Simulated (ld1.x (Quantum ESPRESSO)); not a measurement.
# PBE TM dataset for caesium, scalar-relativistic all-electron reference.

caesium (Cs), norm-conserving Troullier–Martins (Kleinman–Bylander form), made with ld1.x (Quantum ESPRESSO) 7.5 (PBE, scalar-relativistic). Core [Kr] 4d10, reference 5s2 5p6 5d0 6s1 6p0. Waves: 5s (bound): rc 2.25 bohr; 5p (bound): rc 2.60 bohr; 5d (bound, empty): rc 4.20 bohr. Local part: the d channel. Core correction: none.

Occupied shells without a wave of their own: 6s. They enter only through the test configuration that unscreens the potential.

(1) Does this generation succeed?

## Answers

(1) No. ld1.x (Quantum ESPRESSO) 7.5 stopped with "run_pseudo: Errors in PS-KS equation": the pseudo-atom solver did not find the valence states with the expected number of nodes, which is the usual sign of a ghost state. Before that it printed "Warning: n=2, l=0 expected 1 nodes, found 2".

The calculation behind this lasted 0.52 s of wall time on one thread (processor not recorded).
